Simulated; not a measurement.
Task: Ionisation of the plutonium ion Pu3+, [Rn] 5f5, to [Rn] 5f4 as the strength of local exchange is varied. All-electron calculation, Dirac Kohn-Sham, Slater X-alpha exchange (alpha = 2/3 is LDA exchange), no correlation, spin-unpolarised, spherical densities, finite nucleus; open shells are shared between the two j in proportion to 2j + 1; Fermi nuclear charge, rms radius 5.8948 fm. Program: a radial shooting solver on a logarithmic mesh with Libxc functionals.

| alpha | E(Pu3+) (hartree) | exchange (hartree) | IE (eV) | -e of the level emptied (eV) | <r> of it (bohr) |
|---|---|---|---|---|---|
| 0.556 | -29565.2709 | -392.9829 | 31.271 | 23.864 (5f7/2) | 1.360 |
| 0.667 | -29643.8324 | -472.7141 | 33.920 | 26.261 (5f7/2) | 1.321 |
| 0.736 | -29692.7748 | -522.4894 | 35.630 | 27.820 (5f7/2) | 1.298 |
| 0.81 | -29745.3548 | -576.0528 | 37.515 | 29.547 (5f7/2) | 1.276 |
| 0.887 | -29800.1663 | -631.9863 | 39.531 | 31.406 (5f7/2) | 1.254 |
| ? | -29911.5248 | -745.9267 | 43.784 | 35.351 (5f7/2) | 1.214 |

Which alpha was used in the last row?

Result: alpha = 1.043. NIST Atomic Spectra Database: 35.0 +/- 0.4 eV (semi-empirical). The Delta-SCF value meets it near alpha = 0.71. Spin polarisation and multiplet splitting are left out, so open shells lie too high by an amount that depends on their filling. Sharing an open shell by 2j + 1 raises it above the true ground level by a part of the spin-orbit splitting, which enters the differences from NIST.

Beside tabulated values, note that spin-unpolarised runs miss the spin-polarisation part of the exchange energy of open shells.

Run times: 12 timed runs behind this took 0.23 to 0.25 s of wall time each (median 0.24 s), on one thread (processor not recorded).
